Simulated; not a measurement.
Reactions of C4H7NO (`C=C(C=N)OC`).

Program: an electronic-structure code. Geometries: PBE0-D4/def2-TZVP. ΔE: electronic, gas phase. CCSD(T)/CBS is the MP2 limit (def2-TZVPP, def2-QZVPP) plus CCSD(T) − MP2 in def2-TZVPP, frozen cores. This one scheme is used for every species. DFT in def2-TZVPP. Each species was taken in one conformer, which may not be the lowest.

| reaction | HF/CBS(def2) (kJ/mol) | PBE0-D4 (kJ/mol) | CCSD/CBS(def2) (kJ/mol) | MP2/CBS(def2) (kJ/mol) |
| --- | --- | --- | --- | --- |
| `C=C(C=N)OC` + H₂ → `C=COC` + `C=N` | -55 | -31 | -39 | -26 |
| `C=C(C=N)OC` + `C[SiH](S)S` → `CS[SiH](C)S` + `C=C(O)C=N` | -49 | -75 | -65 | -76 |
| `C=C(C=N)OC` + NH₃ → `C=C(N)OC` + `C=N` | 8 | 14 | 20 | 23 |
| `C=C(C=N)OC` + `C=C(F)S` → `C=C(F)SC` + `C=C(O)C=N` | -67 | -90 | -81 | -92 |
| `C=C(C=N)OC` + H₂O → `N=CO` + `C=COC` | -26 | -21 | -8 | -5 |
| `C=C(C=N)OC` + `CNC=O` → `CN(C=N)C=O` + `C=COC` | -10 | -20 | -13 | -18 |

(1) Give the CCSD(T)/CBS values in the same order. (Estimate.)

Largest T1 diagnostic: 0.015, for `CN(C=N)C=O`.

## Answers

(1) Computed: -32, -68, 23, -83, -6, -14 kJ/mol.

Wall-clock times of runs on species here: PBE0-D4/def2-TZVP vibrational analysis (14 runs), 0.15 s to 4 min each. They ran on 2 to 4 threads of various AMD EPYC, Arm Neoverse and Intel Xeon processors (where recorded). Some shared hosts; development build.
